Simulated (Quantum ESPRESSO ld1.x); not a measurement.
Po LXX, configuration [Ne] 3s2 3p3. Method: Dirac Kohn-Sham, BLYP, spin-unpolarised, spherical densities, point nucleus; open shells are shared between the two j in proportion to 2j + 1; computed with ld1.x of Quantum ESPRESSO 7.5.

Radial electron density D(r) = 4 pi r^2 rho(r):

r (bohr),D(r) (e/bohr)
0.001952,35.31
0.002423,45.85
0.003007,58.42
0.003732,72.69
0.004595,87.30
0.005703,102.0
0.007078,114.2
0.008784,121.7
0.0109,122.7
0.01353,117.4
0.01679,109.0
0.02084,103.6
0.02587,107.2
0.03185,120.4
0.03953,136.0
0.04905,138.3
0.06088,117.0
0.07556,80.53
0.09378,52.06
0.1164,44.24
0.1445,43.84
0.1793,33.12
0.2207,16.15
0.2739,4.348
0.34,0.5926
0.422,0.03614
0.5237,0.0008506

D(r) has 3 maxima, at r = 0.0101, 0.0453, 0.132 bohr, and minima at 0.0217, 0.117 bohr, inside which lie 2.11, 10.78 electrons.

The run behind this took 1.2 s of wall time on one thread (processor not recorded).
